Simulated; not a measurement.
Geometry (Å), basis def2-TZVPD:
```xyz
3

F     -1.18053    -0.44662     0.00013
S      0.00108     0.50509    -0.00997
F      1.17861    -0.45132     0.01760
```

Output of a run of the program:

```
WARN dft: RAYON_NUM_THREADS=1 ignored (pool sized by the plan → 1); use --threads N
Functional definition: PBE-QIDH
integrals: 0.11 GiB planned
799 factors; integrals over basis functions are off by at most 7.7e-4 eV
mean field: 0.57 GiB planned
mean field evaluation 1: about -16235.4091 eV, gradient 4.8e1 eV
mean field evaluation 2: about -16235.5394 eV, gradient 4.7e1 eV
mean field evaluation 4: about -16241.9666 eV, gradient 2.2e0 eV
mean field evaluation 8: about -16242.0341 eV, gradient 3.0e-1 eV
mean field evaluation 16: about -16242.0355 eV, gradient 9.4e-4 eV
mean field -16242.03545445 eV, -596.8837937041 hartree, gradient 6.7e-6 eV, S^2 0.765500; 0 other end points of the search recorded, 0 dependent functions left out
7 core orbitals not correlated
reference -16242.03546533 eV, -596.8837941036 hartree; 10, 9 occupied and 109, 110 virtual orbitals, 799 factors
second order -19.75762003 eV of doubles, -0.00000000 eV of singles
Total energy: -16248.62133867 eV, -597.1258204850 hartree
```

Problem. Write an input that produces this run.

Solution. One answer among several that fit: 
Input:
```yaml
crystal:
  periodic: [false, false, false]
  atoms:
    - {symbol: F, position_ang: [-1.18052945, -0.44662393, 0.00012778]}
    - {symbol: S, position_ang: [0.00107893, 0.50509259, -0.00997059]}
    - {symbol: F, position_ang: [1.17861135, -0.45131845, 0.01759770]}
basis:
  gaussian:
    orbitals: def2-TZVPD
hamiltonian:
  xc: {name: PBE-QIDH}
total_charge: 1
magnetization: {spin_polarized: true, initial_magnetization: 1}
correlation: {electrons: outside_noble_gas}
```
